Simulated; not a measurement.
Values are calculated unless marked as measured or tabulated.
All-electron atom: Mn13+ in [Ne] 3s1.5 3d0.5 (fractional occupations, a model configuration).

Level of theory: non-relativistic Kohn-Sham, revPBE, spin-unpolarised, spherical densities, point nucleus (a radial shooting solver on a logarithmic mesh with Libxc functionals).

Energy parts (hartree):
total: -1075.93620
kinetic: 1075.47961
electron-nucleus: -2371.77899
Hartree: 261.07696
exchange-correlation: -40.71378

Orbitals (lengths in bohr, moments of r in powers of bohr):
orbital  occ.  eigenvalue (hartree)       <r^4>  <1/r>
1s          2             -248.7022  0.00006576  24.53
2s          2             -40.57587     0.01443  5.284
2p          6             -36.84800     0.01067  5.230
3s        1.5             -14.18849      0.5272  1.980
3p          0             -13.04325      0.5375  1.919
3d        0.5             -11.34859      0.4478  1.781
4s          0              -7.13301       6.664  1.028

The highest occupied level is 3d at -308.81 eV. The configuration is held as typed, so some empty levels lie below it. The electron density at the nucleus is 1.061e+04 e/bohr^3.

Time and hardware: the run behind this took 0.04 s on one thread (processor not recorded).
